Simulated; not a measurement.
A nudged elastic band was laid between two geometries of BClFHO (5 atoms, charge 0, multiplicity 1).

These are results of UKS B3LYP-D4/def2-SVP, not measurements.

* movable images: 7
* climbing image: yes
* spring: 5.0 eV/Å²
* optimiser: quadratic models (default)
* start path: through a guess of the saddle point
* force threshold: 0.05 eV/Å
* iteration limit: 60
* end points: relaxed

Initial state:

```xyz
5
Properties=species:S:1:pos:R:3
B -0.138 -0.047 0.357
Cl 1.140 -1.278 0.452
O -0.350 0.688 -0.746
H 0.252 0.486 -1.473
F -0.905 0.149 1.411
```

Final state:

```xyz
5
Properties=species:S:1:pos:R:3
B -0.862 0.571 0.466
Cl 1.657 -1.320 -0.442
O -0.624 0.907 -0.672
H 0.960 -0.390 -1.023
F -1.130 0.231 1.672
```

What changes between the two ends?

Bonds broken: B1–Cl2, O3–H4. Bonds formed: Cl2–H4. BClFHO becomes BFO + ClH.

What energy profile does the band end with?

The run converged. The highest image is number 4 of 0 to 8, 2.34 eV above the first end and 0.49 eV above the last; the last end lies 1.84 eV above the first. A vibrational analysis at the climbing image gives one clearly imaginary mode, 1076i cm⁻¹: a first-order saddle point. The orbitals stay closed-shell, which can raise the energy where a bond breaks towards radicals; this wasn't checked here.

```
image  path coordinate (Å)  energy (eV)  B1–Cl2 (Å)  O3–H4 (Å)  Cl2–H4 (Å)
    0                 0.00         0.00        1.78       0.96        2.76
    1                 0.30         0.15        1.79       0.97        2.37
    2                 0.61         0.68        1.88       1.00        2.00
    3                 0.91         1.71        2.08       1.13        1.72
    4                 1.22         2.34        2.28       1.41        1.47
    5                 1.48         2.13        2.52       1.65        1.35
    6                 1.74         1.92        2.81       1.87        1.31
    7                 2.00         1.85        3.06       2.07        1.30
    8                 2.26         1.84        3.28       2.08        1.30
```

What is the geometry of the highest image?


```xyz
5
Properties=species:S:1:pos:R:3
B -0.486 0.285 0.338
Cl 1.261 -1.113 -0.112
O -0.448 0.807 -0.799
H 0.614 -0.101 -0.958
F -0.940 0.122 1.532
```

What are the harmonic wavenumbers there?

1076i, 205, 463, 500, 568, 787, 1019, 1559, 1968 cm⁻¹.

The band took 13 iterations and of the order of 4 core-minutes.

The run took 110 s on 2 threads of Intel(R) Xeon(R) Platinum 8488C (Sapphire Rapids), with other jobs on the host, peak memory 0.17 GiB.
